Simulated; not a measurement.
Reactions of C2H5FOSi (`C=C(F)O[SiH3]`).

Program: an electronic-structure code. Geometries: PBE0-D4/def2-TZVP. ΔE: electronic, gas phase. CBS: MP2 limit from def2 TZ/QZ plus the TZ coupled-cluster correction, frozen cores. This one scheme is used for every species. DFT in def2-TZVPP. For Ge, Mg, Se outer-core shells are correlated without core-valence functions, which leaves a few kJ/mol of doubt a bond. Scalar relativity is left out up to krypton. One conformer a species, not always the lowest.

```json
{"reaction": "`C=C(F)O[SiH3]` + `FC=C(F)F` → `C=C(F)C(F)=C(F)F` + `O[SiH3]`", "PBE-D4 (kJ/mol)": "-28", "CCSD(T)/CBS(def2) (kJ/mol)": "-28"}
{"reaction": "`C=C(F)O[SiH3]` + `[BH2][GeH2][Cl]` → `[SiH3][BH][GeH2][Cl]` + `C=C(O)F`", "PBE-D4 (kJ/mol)": "70", "CCSD(T)/CBS(def2) (kJ/mol)": "94"}
{"reaction": "`C=C(F)O[SiH3]` + `C#C[SiH2]S` → `C#C[SiH2]S[SiH3]` + `C=C(O)F`", "PBE-D4 (kJ/mol)": "5", "CCSD(T)/CBS(def2) (kJ/mol)": "19"}
{"reaction": "`C=C(F)O[SiH3]` + `[CH3][Mg][N](C)C` → `C=C(F)O[SiH2]C` + `C[N](C)[MgH]`", "PBE-D4 (kJ/mol)": "-24", "CCSD(T)/CBS(def2) (kJ/mol)": "-17"}
{"reaction": "`C=C(F)O[SiH3]` + `C1[SiH2][Se]1` → `[SiH3][SiH]1C[Se]1` + `C=C(O)F`", "PBE-D4 (kJ/mol)": "50", "CCSD(T)/CBS(def2) (kJ/mol)": "74"}
{"reaction": "`C=C(F)O[SiH3]` + `NB[SeH]` → `[SiH3]NB[SeH]` + `C=C(O)F`", "PBE-D4 (kJ/mol)": "38", "CCSD(T)/CBS(def2) (kJ/mol)": "41"}
{"reaction": "`C=C(F)O[SiH3]` + `OC(O)=[Se]` → `OC(=[Se])O[SiH3]` + `C=C(O)F`", "PBE-D4 (kJ/mol)": "0", "CCSD(T)/CBS(def2) (kJ/mol)": "0"}
{"reaction": "`C=C(F)O[SiH3]` + `O=C(O)O` → `O=C(O)O[SiH3]` + `C=C(O)F`", "PBE-D4 (kJ/mol)": "4", "CCSD(T)/CBS(def2) (kJ/mol)": "3"}
{"reaction": "`C=C(F)O[SiH3]` + H₂ → `C=CF` + `O[SiH3]`", "PBE-D4 (kJ/mol)": "-50", "CCSD(T)/CBS(def2) (kJ/mol)": "-64"}
```

Largest T1 diagnostic: 0.016, for `OC(=[Se])O[SiH3]`.

Wall-clock times of runs on species here (2 to 14 atoms): PBE-D4/def2-TZVPP single point (22 runs), 0.1 to 13 s each on 2 to 8 threads, plus one NVIDIA H100 GPU for one of the runs; PBE0-D4/def2-TZVP vibrational analysis (16 runs), 0.15 s to 6.1 min each on 2 to 8 threads. They ran on various AMD EPYC, Arm Neoverse and Intel Xeon processors (where recorded). Some hosts and some GPUs were shared, so the times are rough. The program was a development build.
